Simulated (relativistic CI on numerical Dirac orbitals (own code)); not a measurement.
# Am88+: computed level list

Method of calculation: Dirac-Coulomb-Breit CI, separate exchange-only KLI orbitals for each configuration, model QED (radiative potential, 1s self-energy scaled to tabulated hydrogen-like ionisation energies), unscaled Slater integrals (own radial code, finite nucleus).

Configuration list (outside the closed core 1s2): 2s2.2p3, 2s.2p4, 2p5, 2s2.2p2.3s, 2s2.2p2.3p, 2p4.3s, 2s2.2p2.3d, 2p4.3p, 2p4.3d, 2s.2p3.3s, 2s.2p3.3p, 2s.2p3.3d, 2s2.2p2.4s, 2s2.2p2.4p, 2s2.2p2.4d, 2s2.2p2.4f, 2s2.2p.3s2, 2s2.2p.3s.3p, 2s2.2p.3s.3d, 2s2.2p2.5s, 2s2.2p.3p2, 2s2.2p2.5p, 2s2.2p2.5d, 2s2.2p2.5f, 2s2.2p2.5g, 2s2.2p.3p.3d, 2s.2p3.4s, 2s.2p3.4p, 2s.2p2.3s2, 2s2.2p.3d2, 2s.2p3.4d, 2s.2p3.4f, 2s.2p2.3s.3p, 2s.2p2.3s.3d, 2s.2p2.3p2, 2s.2p2.3p.3d. Levels of other configurations are missing.

The lowest level is 2s2.2p3 2P°_3/2, with 49 % of that term; Hund's rules for 2s2.2p3 give 4S° with J = 3/2, of which the calculation keeps J, while another term leads.

| No. | Configuration | Term | J | E (eV) | % | Next component (%) | Landé g |
| --- | --- | --- | --- | --- | --- | --- | --- |
| 1 | 2s2.2p3 | 2P° | 3/2 | 0.0 | 49 | 28 2D° | 1.278 |
| 2 | 2s2.2p3 | 4S° | 3/2 | 4633.5 | 56 | 44 2D° | 1.412 |
| 3 | 2s2.2p3 | 2D° | 5/2 | 4653.7 | 100 |  | 1.133 |
| 4 | 2s2.2p3 | 2P° | 1/2 | 4736.9 | 100 |  | 0.575 |
| 5 | 2s.2p4 | 4P | 5/2 | 5163.6 | 68 | 32 2D | 1.406 |
| 6 | 2s.2p4 | 2S | 1/2 | 5318.6 | 66 | 24 4P | 1.928 |
| 7 | 2s.2p4 | 2P | 3/2 | 5320.3 | 54 | 34 2D | 1.145 |
| 8 | 2s2.2p3 | 2P° | 3/2 | 9390.6 | 50 | 28 2D° | 1.267 |
| 9 | 2s.2p4 | 4P | 3/2 | 9844.5 | 87 | 9 2D | 1.571 |
| 10 | 2s.2p4 | 2D | 5/2 | 9887.9 | 68 | 32 4P | 1.256 |
| 11 | 2s.2p4 | 2P | 1/2 | 9995.7 | 66 | 34 4P | 1.307 |
| 12 | 2s.2p4 | 2D | 3/2 | 9998.5 | 57 | 42 2P | 0.966 |
| 13 | 2p5 | 2P° | 3/2 | 10584.0 | 99 |  | 1.273 |
| 14 | 2s2.2p2.3s | 4P | 1/2 | 14317.6 | 45 | 33 2S | 1.968 |
| 15 | 2s2.2p2.3p | 2P° | 1/2 | 14478.3 | 47 | 37 4D° | 0.628 |
| 16 | 2s.2p4 | 4P | 1/2 | 14670.6 | 42 | 34 2S | 1.881 |
| 17 | 2p5 | 2P° | 1/2 | 15267.4 | 100 |  | 0.575 |
| 18 | 2s2.2p2.3p | 2P° | 3/2 | 15861.9 | 36 | 19 4D° | 1.308 |
| 19 | 2s2.2p2.3d | 2D | 3/2 | 15979.4 | 44 | 32 4F | 0.773 |
| 20 | 2s2.2p2.3d | 2D | 5/2 | 16307.4 | 37 | 18 4D | 1.176 |
| 21 | 2s2.2p2.3s | 4P | 3/2 | 18984.2 | 88 | 10 2P | 1.630 |
| 22 | 2s2.2p2.3s | 2P | 1/2 | 18998.6 | 67 | 33 4P | 1.272 |
| 23 | 2s2.2p2.3s | 2D | 5/2 | 19001.4 | 66 | 34 4P | 1.274 |
| 24 | 2s2.2p2.3s | 2D | 3/2 | 19012.5 | 64 | 35 2P | 0.917 |
| 25 | 2s2.2p2.3p | 4P° | 1/2 | 19140.6 | 49 | 28 4D° | 1.713 |
| 26 | 2s2.2p2.3p | 4D° | 3/2 | 19145.7 | 54 | 23 2D° | 1.097 |
| 27 | 2s2.2p2.3p | 2F° | 5/2 | 19156.1 | 51 | 30 2D° | 1.008 |
| 28 | 2s2.2p2.3p | 2P° | 3/2 | 19230.9 | 43 | 25 2D° | 1.272 |
| 29 | 2s.2p3.3s | 4P° | 5/2 | 19459.2 | 49 | 24 6S° | 1.548 |
| 30 | 2s.2p3.3s | 2P° | 3/2 | 19503.1 | 36 | 23 4S° | 1.379 |
| 31 | 2s.2p3.3s | 2P° | 1/2 | 19599.0 | 44 | 29 4D° | 0.816 |
| 32 | 2s.2p3.3s | 2P° | 3/2 | 19615.4 | 40 | 22 4S° | 1.351 |
| 33 | 2s.2p3.3p | 2D | 5/2 | 19631.6 | 27 | 22 4P | 1.283 |
| 34 | 2s.2p3.3p | 4P | 3/2 | 19633.9 | 30 | 19 6P | 1.607 |
| 35 | 2s.2p3.3p | 2P | 1/2 | 19758.8 | 37 | 29 4P | 1.256 |
| 36 | 2s.2p3.3p | 2D | 3/2 | 19759.8 | 36 | 20 4F | 0.945 |
| 37 | 2s2.2p2.3p | 4D° | 5/2 | 20513.2 | 51 | 35 4P° | 1.390 |
| 38 | 2s2.2p2.3p | 2P° | 1/2 | 20518.0 | 37 | 30 4P° | 1.540 |
| 39 | 2s2.2p2.3p | 2D° | 3/2 | 20522.8 | 53 | 29 2P° | 1.073 |
| 40 | 2s2.2p2.3p | 2F° | 7/2 | 20526.4 | 66 | 34 4D° | 1.189 |
| 41 | 2s2.2p2.3p | 4S° | 3/2 | 20561.0 | 35 | 28 2D° | 1.413 |
| 42 | 2s2.2p2.3p | 2D° | 5/2 | 20569.0 | 68 | 15 2F° | 1.148 |
| 43 | 2s2.2p2.3p | 2P° | 1/2 | 20604.8 | 87 | 8 4D° | 0.575 |
| 44 | 2s2.2p2.3d | 4F | 5/2 | 20651.8 | 50 | 40 2F | 0.931 |
| 45 | 2s2.2p2.3d | 4F | 3/2 | 20652.9 | 43 | 26 2P | 0.911 |

Energies count from the lowest computed level; ° marks odd parity.

The mean weight of the leading LS term, summed over parents, in these 45 levels is 57 %, and that of the leading jj configuration (from the same eigenvectors) 100 %, so the LS labels are nominal.

At this charge energies of transitions that change n are usually good to better than 1 %, and those within a shell (Δn = 0) to a few per cent.

LS names give the leading component of a level, which can be under half, so a name can repeat, a term be missing and a line seem to break the LS rules.

The calculation behind this needed 2.4 s of wall time on one thread (processor not recorded).
